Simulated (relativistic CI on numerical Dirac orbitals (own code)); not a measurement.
Inner-shell lines of Ce36+

Calculated at this level of theory: Dirac-Coulomb-Breit CI, separate exchange-only KLI orbitals for each configuration, model QED (radiative potential, 1s self-energy scaled to tabulated hydrogen-like ionisation energies), unscaled Slater integrals (own radial code, finite nucleus).

Configuration list (outside the closed core 1s2 2p6 3s2 3p6): 2s²3d⁴, 2s3d⁴4p. Levels of other configurations are missing.

The table holds the strongest lines. The upper levels have an inner-shell vacancy. Auger decay, open to those above the ionisation limit, is not computed, and radiative decays to configurations outside the model are missing too. Absolute energies can be off by a few tenths of a per cent, so close lines can change order. LS names give the leading component, which can be well under half, for lower levels too. Brackets number the levels in order of energy.

```csv
E (eV),Upper,Lower,A (s⁻¹),gA (s⁻¹)
6887.6,2s3d⁴4p ⁵F°5 [43],2s²3d⁴ ³F4 [4],2.70e+13,2.97e+14
6888.9,2s3d⁴4p ⁵I°5 [56],2s²3d⁴ ⁵D4 [7],2.12e+13,2.33e+14
6889.5,2s3d⁴4p ⁵I°6 [62],2s²3d⁴ ³H5 [10],2.32e+13,3.01e+14
6890.8,2s3d⁴4p ³I°7 [69],2s²3d⁴ ³H6 [11],2.93e+13,4.40e+14
6892.0,2s3d⁴4p ³H°6 [124],2s²3d⁴ ³G5 [19],2.17e+13,2.82e+14
6892.7,2s3d⁴4p ⁵G°6 [71],2s²3d⁴ ³H6 [11],1.65e+13,2.15e+14
6894.6,2s3d⁴4p ³K°7 [133],2s²3d⁴ ¹I6 [21],2.75e+13,4.12e+14
6924.9,2s3d⁴4p ⁵H°6 [153],2s²3d⁴ ³H5 [10],1.67e+13,2.17e+14
6926.5,2s3d⁴4p ³I°7 [170],2s²3d⁴ ³H6 [11],1.65e+13,2.47e+14
6926.5,2s3d⁴4p ⁵P°3 [141],2s²3d⁴ ⁵D4 [7],3.00e+13,2.10e+14
6926.9,2s3d⁴4p ⁵D°4 [144],2s²3d⁴ ⁵D4 [7],2.56e+13,2.30e+14
6927.9,2s3d⁴4p ³H°5 [165],2s²3d⁴ ³H5 [10],3.19e+13,3.51e+14
6929.2,2s3d⁴4p ³I°7 [276],2s²3d⁴ ¹I6 [21],2.13e+13,3.20e+14
6929.2,2s3d⁴4p ³H°6 [185],2s²3d⁴ ³H6 [11],2.89e+13,3.76e+14
6930.2,2s3d⁴4p ³G°5 [189],2s²3d⁴ ³H6 [11],3.89e+13,4.28e+14
6931.9,2s3d⁴4p ³H°6 [283],2s²3d⁴ ¹I6 [21],3.17e+13,4.12e+14
6933.2,2s3d⁴4p ³I°5 [116],2s²3d⁴ ³F4 [4],2.44e+13,2.69e+14
6933.3,2s3d⁴4p ³F°4 [365],2s²3d⁴ ³F4 [32],2.84e+13,2.55e+14
6934.1,2s3d⁴4p ³G°5 [351],2s²3d⁴ ¹G4 [28],2.30e+13,2.54e+14
6934.7,2s3d⁴4p ³H°5 [292],2s²3d⁴ ¹I6 [21],3.23e+13,3.56e+14
6935.8,2s3d⁴4p ³F°4 [354],2s²3d⁴ ³F3 [27],2.98e+13,2.68e+14
6935.8,2s3d⁴4p ³I°6 [200],2s²3d⁴ ³H5 [10],1.81e+13,2.35e+14
6937.1,2s3d⁴4p ³I°7 [216],2s²3d⁴ ³H6 [11],3.53e+13,5.30e+14
6937.2,2s3d⁴4p ¹F°3 [361],2s²3d⁴ ¹G4 [28],3.86e+13,2.70e+14
6937.4,2s3d⁴4p ³G°5 [300],2s²3d⁴ ³F4 [20],2.73e+13,3.00e+14
6937.5,2s3d⁴4p ³I°6 [220],2s²3d⁴ ³H6 [11],1.60e+13,2.08e+14
6938.3,2s3d⁴4p ¹D°2 [389],2s²3d⁴ ¹D2 [33],4.61e+13,2.31e+14
6938.7,2s3d⁴4p ¹F°3 [390],2s²3d⁴ ¹D2 [33],3.57e+13,2.50e+14
6939.1,2s3d⁴4p ³G°5 [368],2s²3d⁴ ¹G4 [28],2.66e+13,2.92e+14
6939.4,2s3d⁴4p ³H°6 [309],2s²3d⁴ ³G5 [19],2.70e+13,3.51e+14
6939.7,2s3d⁴4p ³F°4 [340],2s²3d⁴ ¹F3 [26],2.84e+13,2.56e+14
6940.9,2s3d⁴4p ³I°7 [320],2s²3d⁴ ¹I6 [21],3.48e+13,5.23e+14
6942.5,2s3d⁴4p ⁵F°5 [288],2s²3d⁴ ³F4 [16],2.23e+13,2.45e+14
6942.7,2s3d⁴4p ³G°5 [326],2s²3d⁴ ³G5 [19],2.22e+13,2.44e+14
6943.4,2s3d⁴4p ³G°5 [381],2s²3d⁴ ³F4 [32],2.92e+13,3.21e+14
```

Run time: the calculation behind this took 0.53 s of wall time on one thread (processor not recorded).
